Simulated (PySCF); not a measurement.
# How methods differ on the ionisation energy of Po⁺

Po⁺ [Xe] 4f14 5d10 6s2 6p3 (4S) → Po²⁺ [Xe] 4f14 5d10 6s2 6p2 (3P), as a difference of total energies. Calculation: PySCF 2.14, in def2-TZVPPD with the def2 core potential (60 electrons); a scalar-relativistic core potential. Correlated levels: valence and next inner shell: nothing frozen outside the core potential. The calculations carry no spin-orbit coupling.

Q: Order these methods by the ionisation energy they give, lowest first.
A. UHF
B. MP2 (valence and next inner shell)
C. SCS-MP2 (valence and next inner shell)
D. CCSD(T) (valence and next inner shell)

A: A (17.475 eV), C (17.852 eV), D (17.944 eV), B (18.030 eV).

Spin-orbit coupling is strong in these open shells (close to jj coupling). The scalar numbers leave it out and a first-order estimate fails, so it can dominate the gap to the real levels.

Errors of the correlated levels include the incompleteness of this basis.

For comparison: 19.3 ± 1.7 eV (semi-empirical (NIST evaluation); NIST Atomic Spectra Database, ionization energies).
